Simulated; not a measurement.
Coupled-cluster diagnostics for AlCl2(NCS) (AlCSNCl₂).

Geometry of the singlet (PBE-D4/def2-SVP):

Cartesian coordinates in Å:
```
Al 0.5257 -0.4877 0.9755
Cl 2.1577 -1.7700 0.7341
Cl -0.2107 -0.0364 2.8781
N -0.2445 0.2268 -0.4529
C -0.7711 0.7154 -1.4307
S -1.4571 1.3519 -2.7041
```

Correlated methods freeze 22 core orbitals.

Problem. Estimate the CCSD(T) correlation energy, the shares of MP2 and (T), T1 and the reference's ⟨S²⟩ for: charge 0, singlet, own geometry in def2-TZVPP; and the rough time on 2 threads of AMD EPYC 7R13 on a shared host and a share (18 GiB) of an NVIDIA H100 80GB HBM3.

Solution. 
```
                          state       basis  correlation (eV)  MP2 share (%)  (T) share (%)     T1  ⟨S²⟩ (pure)  wall time
charge 0, singlet, own geometry  def2-TZVPP           -28.175           91.4            5.1  0.015  0.00 (0.00)       10 s
```
Customary marks for T1 are 0.02 (closed shells), 0.045 (open shells) and about 0.05 (3d metals). T1 stays under 0.02 throughout.
